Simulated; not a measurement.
Values are calculated unless marked as measured or tabulated.
Species: Ac I. Configuration: [Rn] 6d1 7s2 (the NIST ground configuration).

Code: a radial shooting solver on a logarithmic mesh with Libxc functionals. Model: scalar-relativistic Kohn-Sham, r2SCAN, spin-polarised, spherical densities, finite nucleus; open shells are filled with parallel spins first (spin-orbit coupling, left out, can overturn this in heavy ions); meta-GGA in the generalised Kohn-Sham scheme; Fermi nuclear charge, rms radius 5.6697 fm.

Energy parts (hartree):
part                       energy
total                 -25694.5416
kinetic                29796.8808
electron-nucleus      -64679.9948
Hartree                 9633.7587
exchange-correlation    -445.1863

Orbitals (lengths in bohr, moments of r in powers of bohr):
orbital  occ.  eigenvalue (hartree)   <1/r>      <r^2>
1s down     1             -3936.361   115.7  0.0002873
1s up       1             -3936.361   115.7  0.0002873
2s up       1             -728.0004   27.27   0.004310
2s down     1             -727.9998   27.27   0.004310
2p up       3             -611.5517   23.16   0.003792
2p down     3             -611.5512   23.16   0.003792
3s up       1             -182.0656   10.09    0.02757
3s down     1             -182.0655   10.09    0.02757
3p up       3             -149.3272   8.917    0.02924
3p down     3             -149.3271   8.917    0.02924
3d up       5             -119.3276   8.295    0.02433
3d down     5             -119.3273   8.295    0.02433
4s up       1             -45.54893   4.379     0.1286
4s down     1             -45.54859   4.379     0.1286
4p up       3             -34.79945   3.888     0.1488
4p down     3             -34.79919   3.888     0.1488
4d up       5             -23.40467   3.508     0.1638
4d down     5             -23.40432   3.508     0.1638
4f up       7             -11.16675   3.152     0.1689
4f down     7             -11.16631   3.152     0.1689
5s up       1              -9.80966   1.934     0.5729
5s down     1              -9.80802   1.934     0.5730
5p up       3              -6.57151   1.675     0.7278
5p down     3              -6.57000   1.675     0.7280
5d up       5              -3.00709   1.372      1.051
5d down     5              -3.00601   1.371      1.051
6s up       1              -1.53067  0.8121      2.910
6s down     1              -1.52716  0.8155      2.886
6p up       3              -0.77142  0.6479      4.451
6p down     3              -0.75825  0.6542      4.375
7s up       1              -0.15484  0.2910      20.90
7s down     1              -0.13814  0.2774      22.82
6d up       1              -0.08940  0.3696      14.61
6d down     0              -0.06482  0.3620      15.73

The highest occupied level is 6d up at -2.433 eV. Spin moment in Bohr magnetons: 1. The spin density at the nucleus is 5.66 e/bohr^3 (1s 0.12, 2s -0.36, 3s 0.01, 4s 0.45, 5s -0.29, 6s -9.34, 7s 15.06). The electron density at the nucleus is 5.308e+06 e/bohr^3 (large components only). The density falls to 0.001 e/bohr^3 at r = 5.58 bohr. Summed over all electrons, <r^2> = 112.3 bohr^2, which gives a Langevin (diamagnetic) susceptibility term of -88.9 x 10^-6 cm^3/mol. For comparison, the ionisation energy in NIST's Atomic Spectra Database is 5.380 eV (measured). In exact Kohn-Sham theory the highest level is minus the ionisation energy, but local and semilocal functionals leave it too shallow, through self-interaction and a potential that decays too fast; potentials with the right tail come closer.

Time and hardware: the run behind this needed 0.27 s on one thread (processor not recorded).
